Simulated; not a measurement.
Method: the program with frozen-core CCSD(T)/def2-TZVPP // CAM-B3LYP-D3(BJ)/def2-TZVP.

Input:
```yaml
crystal:
  periodic: [false, false, false]
  atoms:
    - { symbol: Si, position_ang: [0.539868, 0.243201, 0.142915] }
    - { symbol: Ge, position_ang: [-1.341663, -0.155668, -1.373831] }
    - { symbol: H, position_ang: [1.607082, 1.088578, -0.442072] }
    - { symbol: H, position_ang: [1.153322, -1.046755, 0.547589] }
    - { symbol: H, position_ang: [-2.003806, -1.051535, -0.242285] }
    - { symbol: H, position_ang: [0.045198, 0.922179, 1.367686] }
basis:
  gaussian: { orbitals: def2-TZVPP }
correlation:
  method: ccsd_t
```

Output:

```
WARN dft: RAYON_NUM_THREADS=2 ignored (pool sized by the plan → 2); use --threads N
Functional definition: HF
865 factors; integrals over basis functions are off by at most 6.6e-4 eV
mean field evaluation 1: about -64397.0109 eV, gradient 1.2e1 eV
mean field evaluation 2: about -64397.1052 eV, gradient 1.3e1 eV
mean field evaluation 4: about -64398.1646 eV, gradient 2.8e0 eV
mean field evaluation 8: about -64398.1831 eV, gradient 1.6e-1 eV
mean field evaluation 16: about -64397.9221 eV, gradient 4.8e0 eV
mean field -64398.18340464 eV, -2366.5895894640 hartree, gradient 6.7e-6 eV, S^2 0.000000; 0 other end points of the search recorded, 0 dependent functions left out; unrestricted orbitals would lower it
14 core orbitals not correlated
reference -64398.18340464 eV, -2366.5895894640 hartree; 11, 11 occupied and 121, 121 virtual orbitals, 865 factors
second order -9.86031357 eV of doubles, -0.00000000 eV of singles
cycle   1  -10.34072376 eV  change   -4.8e-1 eV  update   8.9e-2
cycle   2  -10.78698920 eV  change   -4.5e-1 eV  update   3.1e-2
cycle   3  -10.82521592 eV  change   -3.8e-2 eV  update   1.4e-2
cycle   4  -10.82240019 eV  change    2.8e-3 eV  update   4.7e-3
cycle   5  -10.82250547 eV  change   -1.1e-4 eV  update   1.4e-3
cycle   6  -10.82194617 eV  change    5.6e-4 eV  update   5.5e-4
cycle   7  -10.82207281 eV  change   -1.3e-4 eV  update   2.1e-4
cycle   8  -10.82217740 eV  change   -1.0e-4 eV  update   7.6e-5
cycle   9  -10.82217391 eV  change    3.5e-6 eV  update   2.6e-5
perturbative correction -0.37894478 eV, -0.0139259638 hartree
Total energy: -64409.38452333 eV, -2367.0012229835 hartree
```

Cost: very roughly 30 core-seconds.
